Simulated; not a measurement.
The gradient vanishes at this geometry of CH6.

```xyz
7

C      0.0000     0.0000     0.0000
H      0.0000     0.0000     1.0924
H      0.0000     0.0000    -1.0924
H      1.0924     0.0000     0.0000
H      0.0000     1.5854     0.0000
H     -1.0924     0.0000     0.0000
H      0.0000    -1.5854     0.0000
```
Charge 0, spin multiplicity 1.

Minimum or saddle, according to CAM-B3LYP/def2-TZVP, restricted?

Saddle of order 4, 1656i, 1412i, 691i, 691i cm⁻¹. Modes (cm⁻¹): 1656i, 1412i, 691i, 691i, 1049, 1049, 1080, 1156, 1156, 1156, 1303, 2870, 2908, 3255, 3255. The lowest imaginary mode moves mainly H2, H3, H4, H6. Stepping along it and relaxing lowers the energy by 212.3 kJ/mol: the bonds are kept (pieces CH4 + H + H), in a shape that is tetrahedral, and the point group is then D2d (saddle of order 2, 954i, 954i cm⁻¹). Further pushes lead 650.4 kJ/mol lower still, to a minimum of the loosely bound pieces (complex of CH4 + H2 (closest contact H···H 3.0 Å), C.[H][H]; C3v). At the end point: Distances between the pieces and their soft modes are only loosely converged.
